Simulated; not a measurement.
**One arrangement of a pair**

The pair of Ag⁺ (SMILES [Ag+], atom 1) and C4H4O (SMILES c1ccoc1, atoms 2–10), both closed shells, in one local arrangement (a lower one may exist), relaxed at PBE0-D4/def2-TZVP:

Ag1  (0.110, -2.091, -1.212)
C2  (-0.860, -0.344, -0.002)
C3  (-0.395, 0.889, -0.566)
C4  (0.830, 1.099, -0.033)
O5  (1.178, 0.092, 0.800)
C6  (0.167, -0.787, 0.830)
H7  (-1.872, -0.730, -0.016)
H8  (-0.925, 1.535, -1.247)
H9  (1.561, 1.883, -0.152)
H10  (0.206, -1.546, 1.599)
(Å)

Program: an electronic-structure code. Basis: def2-TZVPPD, with def2-QZVPPD for the basis limit. Cores are frozen in the correlated methods. Filled d shells of the heavier atoms are correlated. Core potentials replace the inner electrons of the atoms past krypton. B3LYP uses VWN-RPA correlation. Extrapolation: Hartree–Fock as exp(−7.88 √X), correlation as X^−2.97. Interaction energies count from these two fragments, frozen as in the pair, with the counterpoise correction; negative means bound.

What is the interaction energy by CCSD(T) at an estimated basis limit (MP2 extrapolated from triple and quadruple zeta, plus CCSD(T) − MP2 in triple zeta)? (To be estimated.)

Computed: -169.9 kJ/mol. Hartree–Fock alone gives -93.2 kJ/mol at the basis limit. It counts from the two fragments frozen as in the pair.

The same quantity by other methods in triple zeta, and each one's difference from that estimate:
| method | E_int (kJ/mol) | difference |
| --- | --- | --- |
| PBE-D4 | -204.1 | -34.1 |
| revPBE-D4 | -188.6 | -18.6 |
| BLYP-D4 | -196.5 | -26.6 |
| r2SCAN-D4 | -203.0 | -33.0 |
| B97M-V | -188.9 | -18.9 |
| PBE0-D4 | -182.1 | -12.2 |
| B3LYP-D4 | -180.9 | -11.0 |
| HSE06-D4 | -182.1 | -12.2 |
| wB97X-V | -165.8 | 4.1 |
| wB97M-V | -166.6 | 3.4 |
| B2PLYP | -166.9 | 3.0 |
| HF | -92.6 | 77.4 |
| MP2 | -172.2 | -2.3 |
| CCSD | -144.7 | 25.2 |
| CCSD(T) | -154.6 | 15.4 |
Differences are method less estimate.

Which atoms make the shortest contact between the fragments?

Ag1 and C2, 2.34 Å apart.

Energy to bend the free fragments (PBE0-D4 minima) into their shapes in the pair, CCSD(T)/def2-TZVPPD: C4H4O 9.9 kJ/mol. This must be added to the interaction energy to get the binding energy from relaxed fragments.

Basis-set superposition shift (counterpoise-corrected less uncorrected): CCSD(T) 14.7; MP2 14.0; HF 0.7; PBE0-D4 0.7; wB97M-V 0.8 kJ/mol.

T1 diagnostic: at most 0.014. The restricted Hartree–Fock reference is unstable towards an unrestricted one at one or more of these structures.

For scale, one of the runs: CCSD(T)/def2-TZVPPD, 312 basis functions, launched by `dft run in.yaml --threads 2 --pin off --events-out ev --progress --plain --max-ram 22528MiB --backend cuda --devices 0, --max-vram 18GiB`. Time: 6 s of wall clock on 2 CPU threads of an AMD EPYC 7R13 and a share of one NVIDIA H100; the host was shared. Peak host memory: 1.5 GiB.
